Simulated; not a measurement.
Program: an electronic-structure code. Geometries: PBE0-D4/def2-TZVP. ΔE: electronic, gas phase. CCSD(T)/CBS is the MP2 limit (def2-TZVPP, def2-QZVPP) plus CCSD(T) − MP2 in def2-TZVPP, frozen cores. Functionals use def2-TZVPP. Elements past krypton have def2 core potentials. For Te outer-core shells are correlated without core-valence functions, which leaves a few kJ/mol of doubt a bond. Scalar relativity is left out up to krypton. One conformer a species, not always the lowest.

Reaction (formal exchange of groups at a Te–Zn bond): `[CH3][Zn][Te]C` + `CC=N` → `C[Te]C(C)=N` + `[CH3][ZnH]`

```json
{"level": "PBE0-D4", "ΔE (kcal/mol)": "31.3"}
{"level": "CCSD(T)/def2-TZVPP", "ΔE (kcal/mol)": "30.2"}
```

(1) What does CCSD(T)/CBS give? (Estimate.)

Largest T1 diagnostic among the species: 0.014.

Results:

(1) Computed: +32.1 kcal/mol. The listed levels differ from it by -0.8, -1.9 kcal/mol.

From PBE to PBE0 (25 % exact exchange), in def2-TZVPP and without D4, ΔE moves by +3.2 kcal/mol. In def2-TZVPP, CCSD(T) changes the Hartree–Fock value by −10.1 kcal/mol (the triples alone add −1.8 kcal/mol) and MP2 changes it by −10.6 kcal/mol. The D4 term adds −2.5 kcal/mol with B3LYP and −1.3 kcal/mol with PBE0; it sums over pairs of atoms, weighted by their polarisabilities, and B3LYP, whose exchange is more repulsive, gets the larger term.

B3LYP here is the variant with VWN-RPA as its local correlation; programs differ in this.

CCSD(T)/CBS has its own doubt, a few kJ/mol and more with outer-core shells, so smaller differences from it don't rank the levels.

Wall times of runs on species here (6 to 12 atoms): PBE0-D4/def2-TZVPP single point (4 runs), 1 to 19 s each; PBE0-D4/def2-TZVP vibrational analysis (3 runs), 20 s to 2.1 min each; MP2/def2-QZVPP single point (2 runs), 6.5 s to 2.2 min each; CCSD(T)/def2-TZVPP single point (2 runs), 12 s to 16 min each. They ran on 2 to 4 threads of various AMD EPYC, Arm Neoverse and Intel Xeon processors (where recorded). Some hosts were shared, and the program was a development build.
